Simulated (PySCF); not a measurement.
PySCF job for Ti(OH)3 (H₃O₃Ti), SMILES [OH][Ti]([OH])[OH] (connectivity only; charge and spin as stated), neutral, multiplicity 2, PBE/def2-TZVPD. The structure is a stationary point at B3LYP-D3(BJ)/def2-SVP. The spin state was assumed, not searched. The isomer is the one that the SMILES or the coordinates give; other isomers of the formula were not compared. One conformer was computed; it need not be the lowest.

```python
import numpy as np
from pyscf import gto, scf, dft, lo
from pyscf.data import radii
from pyscf.prop.polarizability import uks as pol

mol = gto.M(
    atom='''
    Ti    0.00000000   -0.00000000   -0.00000000
    O    -1.67399007   -0.65402780   -0.00000000
    H    -2.62300792   -0.50225463    0.00000000
    O     0.27059035    1.77673183    0.00000000
    H     0.87653870    2.52271881    0.00000000
    O     1.40339972   -1.12270403   -0.00000000
    H     1.74646922   -2.02046419    0.00000001
    ''',
    basis='def2-TZVPD',
    charge=0,
    spin=1,
    max_memory=1600,
    verbose=4,
)
mf = dft.UKS(mol, xc='pbe').density_fit(auxbasis='def2-universal-jkfit')
mf.grids.level = 3
mf.conv_tol = 1e-10
mf.max_cycle = 100
mf.kernel()
fine, coarse = mf.grids, dft.Grids(mol).set(level=1).build(with_non0tab=True)
for _ in range(3):  # follow internal instabilities
    mf.grids = coarse
    mo, _, stable, _ = mf.stability(return_status=True, nroots=4)
    mf.grids = fine
    if stable:
        break
    mf.kernel(mf.make_rdm1(mo, mf.mo_occ))
mf.analyze()

# [left out here: the lines that compute and print the populations, bond orders and multipoles]
```

Log of the run:

```
[...]
spin_pop of  5 O 2s       -0.00177
spin_pop of  5 O 3s        0.00004
spin_pop of  5 O 4s        0.00004
spin_pop of  5 O 5s        0.00003
spin_pop of  5 O 6s        0.00001
spin_pop of  5 O 2px      -0.00498
spin_pop of  5 O 2py      -0.00188
spin_pop of  5 O 2pz      -0.01471
spin_pop of  5 O 3px       0.00019
spin_pop of  5 O 3py       0.00006
spin_pop of  5 O 3pz       0.00039
spin_pop of  5 O 4px       0.00001
spin_pop of  5 O 4py       0.00002
spin_pop of  5 O 4pz       0.00004
spin_pop of  5 O 5px       0.00000
spin_pop of  5 O 5py       0.00002
spin_pop of  5 O 5pz      -0.00001
spin_pop of  5 O 3dxy     -0.00001
spin_pop of  5 O 3dyz     -0.00002
spin_pop of  5 O 3dz^2     0.00005
spin_pop of  5 O 3dxz      0.00003
spin_pop of  5 O 3dx2-y2    0.00001
spin_pop of  5 O 4dxy      0.00003
spin_pop of  5 O 4dyz      0.00001
spin_pop of  5 O 4dz^2     0.00000
spin_pop of  5 O 4dxz      0.00006
spin_pop of  5 O 4dx2-y2    0.00002
spin_pop of  5 O 5dxy      0.00004
spin_pop of  5 O 5dyz      0.00003
spin_pop of  5 O 5dz^2     0.00001
spin_pop of  5 O 5dxz      0.00007
spin_pop of  5 O 5dx2-y2    0.00002
spin_pop of  5 O 4f-3      0.00000
spin_pop of  5 O 4f-2      0.00000
spin_pop of  5 O 4f-1      0.00000
spin_pop of  5 O 4f+0      0.00000
spin_pop of  5 O 4f+1      0.00000
spin_pop of  5 O 4f+2     -0.00000
spin_pop of  5 O 4f+3      0.00000
spin_pop of  6 H 1s        0.00048
spin_pop of  6 H 2s        0.00002
spin_pop of  6 H 3s        0.00000
spin_pop of  6 H 2px       0.00004
spin_pop of  6 H 2py       0.00002
spin_pop of  6 H 2pz      -0.00002
spin_pop of  6 H 3px       0.00003
spin_pop of  6 H 3py       0.00002
spin_pop of  6 H 3pz       0.00003
 ** Mulliken Spin Density (per atom)  **
spin density of  0 Ti =      1.06455
spin density of  1 O =     -0.02214
spin density of  2 H =      0.00062
spin density of  3 O =     -0.02214
spin density of  4 H =      0.00062
spin density of  5 O =     -0.02214
spin density of  6 H =      0.00062
 ** Mulliken pop alpha/beta on meta-lowdin orthogonal AOs **
 ** Mulliken pop       alpha | beta **
pop of  0 Ti 1s        1.00000 | 1.00000
pop of  0 Ti 2s        0.99990 | 0.99990
pop of  0 Ti 3s        0.99990 | 0.99991
pop of  0 Ti 4s        0.34654 | 0.09636
pop of  0 Ti 5s        0.00069 | 0.00060
pop of  0 Ti 6s        0.00014 | 0.00014
pop of  0 Ti 2px       0.99997 | 0.99998
pop of  0 Ti 2py       0.99997 | 0.99998
pop of  0 Ti 2pz       0.99998 | 0.99998
pop of  0 Ti 3px       0.99959 | 0.99959
pop of  0 Ti 3py       0.99959 | 0.99959
pop of  0 Ti 3pz       0.99996 | 0.99989
pop of  0 Ti 4px       0.00236 | 0.00212
pop of  0 Ti 4py       0.00236 | 0.00212
pop of  0 Ti 4pz       0.00599 | 0.00368
pop of  0 Ti 5px       0.00050 | 0.00046
pop of  0 Ti 5py       0.00050 | 0.00046
pop of  0 Ti 5pz       0.00015 | 0.00016
pop of  0 Ti 6px       0.00021 | 0.00021
pop of  0 Ti 6py       0.00021 | 0.00021
pop of  0 Ti 6pz       0.00003 | 0.00002
pop of  0 Ti 3dxy      0.23542 | 0.22060
pop of  0 Ti 3dyz      0.16524 | 0.14533
pop of  0 Ti 3dz^2     0.81381 | 0.07304
pop of  0 Ti 3dxz      0.16524 | 0.14533
pop of  0 Ti 3dx2-y2    0.23542 | 0.22060
pop of  0 Ti 4dxy      0.00079 | 0.00079
pop of  0 Ti 4dyz      0.00017 | 0.00009
pop of  0 Ti 4dz^2     0.00083 | 0.00028
pop of  0 Ti 4dxz      0.00017 | 0.00009
pop of  0 Ti 4dx2-y2    0.00079 | 0.00079
pop of  0 Ti 5dxy      0.00025 | 0.00024
pop of  0 Ti 5dyz      0.00001 | 0.00002
pop of  0 Ti 5dz^2     0.00061 | 0.00016
pop of  0 Ti 5dxz      0.00001 | 0.00002
pop of  0 Ti 5dx2-y2    0.00025 | 0.00024
pop of  0 Ti 6dxy      0.00019 | 0.00019
pop of  0 Ti 6dyz      0.00000 | 0.00000
pop of  0 Ti 6dz^2     0.00016 | 0.00014
pop of  0 Ti 6dxz      0.00000 | 0.00000
pop of  0 Ti 6dx2-y2    0.00019 | 0.00019
pop of  0 Ti 4f-3      0.00044 | 0.00041
pop of  0 Ti 4f-2      0.00029 | 0.00028
pop of  0 Ti 4f-1      0.00009 | 0.00010
pop of  0 Ti 4f+0      0.00021 | 0.00030
pop of  0 Ti 4f+1      0.00009 | 0.00010
pop of  0 Ti 4f+2      0.00029 | 0.00028
pop of  0 Ti 4f+3      0.00068 | 0.00065
pop of  1 O 1s        0.99997 | 0.99997
pop of  1 O 2s        0.83734 | 0.83911
pop of  1 O 3s        0.00188 | 0.00184
pop of  1 O 4s        0.00034 | 0.00030
pop of  1 O 5s        0.00009 | 0.00006
pop of  1 O 6s        0.00002 | 0.00001
pop of  1 O 2px       0.71535 | 0.71632
pop of  1 O 2py       0.89965 | 0.90553
pop of  1 O 2pz       0.88097 | 0.89568
pop of  1 O 3px       0.00140 | 0.00136
pop of  1 O 3py       0.00309 | 0.00289
pop of  1 O 3pz       0.00335 | 0.00295
pop of  1 O 4px       0.00035 | 0.00033
pop of  1 O 4py       0.00019 | 0.00018
pop of  1 O 4pz       0.00014 | 0.00010
pop of  1 O 5px       0.00018 | 0.00016
pop of  1 O 5py       0.00023 | 0.00023
pop of  1 O 5pz       0.00015 | 0.00016
pop of  1 O 3dxy      0.00042 | 0.00041
pop of  1 O 3dyz      0.00027 | 0.00026
pop of  1 O 3dz^2     0.00059 | 0.00053
pop of  1 O 3dxz      0.00004 | 0.00004
pop of  1 O 3dx2-y2    0.00127 | 0.00128
pop of  1 O 4dxy      0.00013 | 0.00012
pop of  1 O 4dyz      0.00011 | 0.00009
pop of  1 O 4dz^2     0.00004 | 0.00004
pop of  1 O 4dxz      0.00017 | 0.00013
pop of  1 O 4dx2-y2    0.00021 | 0.00017
pop of  1 O 5dxy      0.00018 | 0.00017
pop of  1 O 5dyz      0.00006 | 0.00004
pop of  1 O 5dz^2     0.00006 | 0.00005
pop of  1 O 5dxz      0.00027 | 0.00019
pop of  1 O 5dx2-y2    0.00037 | 0.00032
pop of  1 O 4f-3      0.00012 | 0.00012
pop of  1 O 4f-2      0.00000 | 0.00000
pop of  1 O 4f-1      0.00001 | 0.00001
pop of  1 O 4f+0      0.00004 | 0.00004
pop of  1 O 4f+1      0.00015 | 0.00014
pop of  1 O 4f+2      0.00005 | 0.00005
pop of  1 O 4f+3      0.00021 | 0.00021
pop of  2 H 1s        0.31237 | 0.31189
pop of  2 H 2s        0.00390 | 0.00388
pop of  2 H 3s        0.00321 | 0.00321
pop of  2 H 2px       0.00038 | 0.00037
pop of  2 H 2py       0.00170 | 0.00166
pop of  2 H 2pz       0.00154 | 0.00156
pop of  2 H 3px       0.00021 | 0.00018
pop of  2 H 3py       0.00025 | 0.00024
pop of  2 H 3pz       0.00025 | 0.00022
pop of  3 O 1s        0.99997 | 0.99997
pop of  3 O 2s        0.83734 | 0.83911
pop of  3 O 3s        0.00188 | 0.00184
pop of  3 O 4s        0.00034 | 0.00030
pop of  3 O 5s        0.00009 | 0.00006
pop of  3 O 6s        0.00002 | 0.00001
pop of  3 O 2px       0.85043 | 0.85477
pop of  3 O 2py       0.76457 | 0.76708
pop of  3 O 2pz       0.88097 | 0.89568
pop of  3 O 3px       0.00282 | 0.00269
pop of  3 O 3py       0.00167 | 0.00156
pop of  3 O 3pz       0.00335 | 0.00295
pop of  3 O 4px       0.00026 | 0.00025
pop of  3 O 4py       0.00027 | 0.00026
pop of  3 O 4pz       0.00014 | 0.00010
pop of  3 O 5px       0.00025 | 0.00024
pop of  3 O 5py       0.00017 | 0.00016
pop of  3 O 5pz       0.00015 | 0.00016
pop of  3 O 3dxy      0.00130 | 0.00131
pop of  3 O 3dyz      0.00006 | 0.00004
pop of  3 O 3dz^2     0.00059 | 0.00053
pop of  3 O 3dxz      0.00025 | 0.00026
pop of  3 O 3dx2-y2    0.00038 | 0.00038
pop of  3 O 4dxy      0.00020 | 0.00017
pop of  3 O 4dyz      0.00021 | 0.00014
pop of  3 O 4dz^2     0.00004 | 0.00004
pop of  3 O 4dxz      0.00007 | 0.00007
pop of  3 O 4dx2-y2    0.00015 | 0.00013
pop of  3 O 5dxy      0.00040 | 0.00036
pop of  3 O 5dyz      0.00031 | 0.00021
pop of  3 O 5dz^2     0.00006 | 0.00005
pop of  3 O 5dxz      0.00003 | 0.00003
pop of  3 O 5dx2-y2    0.00015 | 0.00013
pop of  3 O 4f-3      0.00012 | 0.00012
pop of  3 O 4f-2      0.00004 | 0.00004
pop of  3 O 4f-1      0.00010 | 0.00010
pop of  3 O 4f+0      0.00004 | 0.00004
pop of  3 O 4f+1      0.00006 | 0.00006
pop of  3 O 4f+2      0.00002 | 0.00002
pop of  3 O 4f+3      0.00021 | 0.00021
pop of  4 H 1s        0.31237 | 0.31189
pop of  4 H 2s        0.00390 | 0.00388
pop of  4 H 3s        0.00321 | 0.00321
pop of  4 H 2px       0.00134 | 0.00132
pop of  4 H 2py       0.00074 | 0.00071
pop of  4 H 2pz       0.00154 | 0.00156
pop of  4 H 3px       0.00025 | 0.00024
pop of  4 H 3py       0.00021 | 0.00018
pop of  4 H 3pz       0.00025 | 0.00022
pop of  5 O 1s        0.99997 | 0.99997
pop of  5 O 2s        0.83734 | 0.83911
pop of  5 O 3s        0.00188 | 0.00184
pop of  5 O 4s        0.00034 | 0.00030
pop of  5 O 5s        0.00009 | 0.00006
pop of  5 O 6s        0.00002 | 0.00001
pop of  5 O 2px       0.85672 | 0.86169
pop of  5 O 2py       0.75828 | 0.76016
pop of  5 O 2pz       0.88097 | 0.89568
pop of  5 O 3px       0.00251 | 0.00232
pop of  5 O 3py       0.00198 | 0.00192
pop of  5 O 3pz       0.00335 | 0.00295
pop of  5 O 4px       0.00019 | 0.00018
pop of  5 O 4py       0.00035 | 0.00032
pop of  5 O 4pz       0.00014 | 0.00010
pop of  5 O 5px       0.00019 | 0.00019
pop of  5 O 5py       0.00023 | 0.00020
pop of  5 O 5pz       0.00015 | 0.00016
pop of  5 O 3dxy      0.00081 | 0.00082
pop of  5 O 3dyz      0.00013 | 0.00015
pop of  5 O 3dz^2     0.00059 | 0.00053
pop of  5 O 3dxz      0.00018 | 0.00015
pop of  5 O 3dx2-y2    0.00088 | 0.00087
pop of  5 O 4dxy      0.00019 | 0.00016
pop of  5 O 4dyz      0.00010 | 0.00009
pop of  5 O 4dz^2     0.00004 | 0.00004
pop of  5 O 4dxz      0.00018 | 0.00012
pop of  5 O 4dx2-y2    0.00016 | 0.00014
pop of  5 O 5dxy      0.00025 | 0.00021
pop of  5 O 5dyz      0.00013 | 0.00010
pop of  5 O 5dz^2     0.00006 | 0.00005
pop of  5 O 5dxz      0.00021 | 0.00013
pop of  5 O 5dx2-y2    0.00031 | 0.00029
pop of  5 O 4f-3      0.00012 | 0.00012
pop of  5 O 4f-2      0.00004 | 0.00004
pop of  5 O 4f-1      0.00012 | 0.00012
pop of  5 O 4f+0      0.00004 | 0.00004
pop of  5 O 4f+1      0.00003 | 0.00003
pop of  5 O 4f+2      0.00001 | 0.00001
pop of  5 O 4f+3      0.00021 | 0.00021
pop of  6 H 1s        0.31237 | 0.31189
pop of  6 H 2s        0.00390 | 0.00388
pop of  6 H 3s        0.00321 | 0.00321
pop of  6 H 2px       0.00140 | 0.00136
pop of  6 H 2py       0.00068 | 0.00067
pop of  6 H 2pz       0.00154 | 0.00156
pop of  6 H 3px       0.00023 | 0.00021
pop of  6 H 3py       0.00023 | 0.00021
pop of  6 H 3pz       0.00025 | 0.00022
In total            25.00000 | 24.00000
 [note: PySCF takes these on meta-Lowdin orbitals]
 ** Mulliken atomic charges   ( Nelec_alpha | Nelec_beta ) **
charge of  0Ti =      1.10425  (    10.98015      9.91560 )
charge of  1O =     -0.72107  (     4.34946      4.37160 )
charge of  2H =      0.35298  (     0.32382      0.32320 )
charge of  3O =     -0.72107  (     4.34946      4.37160 )
charge of  4H =      0.35298  (     0.32382      0.32320 )
charge of  5O =     -0.72106  (     4.34946      4.37160 )
charge of  6H =      0.35298  (     0.32382      0.32320 )
Dipole moment(X, Y, Z, Debye):  0.00004, -0.00002,  0.00000
Mulliken charges [ 1.5444 -0.7651  0.2503 -0.7651  0.2503 -0.7651  0.2503] spin [ 1.0389 -0.0144  0.0014 -0.0144  0.0014 -0.0144  0.0014]
lowdin charges [ 0.927  -0.3237  0.0147 -0.3237  0.0147 -0.3237  0.0147] spin [0.9213 0.0214 0.0048 0.0214 0.0048 0.0214 0.0048]
meta_lowdin charges [ 1.1042 -0.7211  0.353  -0.7211  0.353  -0.7211  0.353 ] spin [ 1.0646e+00 -2.2100e-02  6.0000e-04 -2.2100e-02  6.0000e-04 -2.2100e-02
  6.0000e-04]
bond order Ti1-O2: Mayer 0.856, Wiberg (Lowdin) 1.701
bond order Ti1-H3: Mayer 0.035, Wiberg (Lowdin) 0.129
bond order O2-H3: Mayer 0.950, Wiberg (Lowdin) 1.330
bond order Ti1-O4: Mayer 0.856, Wiberg (Lowdin) 1.702
bond order O2-O4: Mayer 0.066, Wiberg (Lowdin) 0.126
bond order Ti1-H5: Mayer 0.035, Wiberg (Lowdin) 0.129
bond order O4-H5: Mayer 0.950, Wiberg (Lowdin) 1.330
bond order Ti1-O6: Mayer 0.856, Wiberg (Lowdin) 1.702
bond order O2-O6: Mayer 0.066, Wiberg (Lowdin) 0.126
bond order O4-O6: Mayer 0.066, Wiberg (Lowdin) 0.126
bond order Ti1-H7: Mayer 0.035, Wiberg (Lowdin) 0.129
bond order O6-H7: Mayer 0.950, Wiberg (Lowdin) 1.330
dipole / D [ 0. -0.  0.] traceless quadrupole (Buckingham) / D A [[ 3.1934e+00 -1.0000e-04  0.0000e+00]
 [-1.0000e-04  3.1935e+00 -0.0000e+00]
 [ 0.0000e+00 -0.0000e+00 -6.3869e+00]]
ESP charges [ 0.8217 -0.701   0.4282 -0.7093  0.433  -0.701   0.4284]
Isotropic polarizability 58.1994384248
Polarizability anisotropy 4.28184534232
```

Self-consistency was reached.

Cost: roughly 3 core-minutes.
